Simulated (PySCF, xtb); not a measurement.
2,2-difluorooxete (C₃H₂F₂O), SMILES FC1(F)C=CO1.

Harmonic wavenumbers (cm⁻¹) from GFN2-xTB run with xtb at its own minimum, in rising order: 198, 333, 431, 491, 605, 705, 710, 849, 935, 964, 1026, 1049, 1104, 1212, 1269, 1632, 3167, 3230.

Task: What does PBE-D3(BJ)/def2-SVP (PySCF 2.14.0) give at its own minimum? (An estimate is asked for; the answer gives what the named calculation found.)

Result: 230, 342, 465, 501, 621, 656, 730, 808, 890, 952, 1046, 1076, 1205, 1258, 1304, 1599, 3174, 3243. Paired by order, the mean absolute difference is 31 cm⁻¹ and the zero-point energies are 28.5 and 28.7 kcal/mol.
